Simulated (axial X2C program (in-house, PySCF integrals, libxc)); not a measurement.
Working with the constants of BhH

A bond curve at the B3LYP level, 2c, was computed with an axial X2C code built on PySCF integrals (basis Bh dyall-cv3z [14s16p12d9f4g], H dyall-v3z [6s2p1d] (cores contracted in-house)) for the state Ω = 2 (⟨Sz⟩ = 1.76, ⟨Lz⟩ = 0.24 at B3LYP). Its fit gives Re = 1.6944 Å, ωe = 2047.9 cm⁻¹, ωexe = 40.7 cm⁻¹ and αe = 1.649e-01 cm⁻¹; the masses are 270.0000 and 1.0078 u. Two-component means X2C with spin–orbit coupling and atomic mean-field Coulomb and Gaunt terms.

(1) Find the reduced mass, Be and the force constant.

(2) Estimate De from a Morse curve and compare with the computed well depth of 2.098 eV to Bh + H.

(3) The dipole moment p changes by 0.72 D/Å at Re. What harmonic infrared intensity follows?

(4) Where do the fundamental and the first overtone lie?

(5) Estimate the centrifugal constant by the Kratzer relation.

The state is one determinant whose occupation by symmetry is held fixed; it was picked as the lowest of a PBE0 search that is not exhaustive. Dissociation energies refer to the lowest single-determinant-based atoms at the same level and basis. Density functionals use the spin component along the axis (collinear). Without a current term, density functionals place determinants with orbital angular momentum somewhat too high. With several unpaired electrons one determinant need not be a pure state. A state of lower Ω lies just above, and one determinant can place such states too high, so the state shown need not be the lowest. The search has Ω = 0 only 0.12 eV up. Open-shell Ω = 0 determinants with evenly filled partner blocks cannot be reached by this program, so the Ω shown need not be the lowest component. Other states lie close and PBE0, whose exact exchange favours high spin, may order them wrongly; the determinant shown need not be the ground state.

## Answers

(1) From the B3LYP values: μ = 1.0041 u. Be = 16.8576/(μ Re²) = 5.848 cm⁻¹. k = 5.8918×10⁻⁷ μ ωe² = 2.48 mdyn/Å.

(2) De(Morse) = ωe²/(4ωexe) = 3.194 eV against 2.098 eV computed, a ratio of 1.52. The extrapolation overshoots: the well softens faster than a Morse curve, or the lowest atomic limit lies below the one to which the curve heads.

(3) I = 42.256 × (dp/dR)²/μ = 22 km/mol.

(4) ν(1←0) = ωe − 2ωexe = 1966.5 cm⁻¹; ν(2←0) = 2ωe − 6ωexe = 3851.6 cm⁻¹.

(5) D = 4Be³/ωe² = 1.91e-04 cm⁻¹.

The calculation behind this (2 atoms in its input) took 15 s (wall time) on one thread of AMD EPYC 9R45 (Zen 5). The host was shared, so the time is rough.
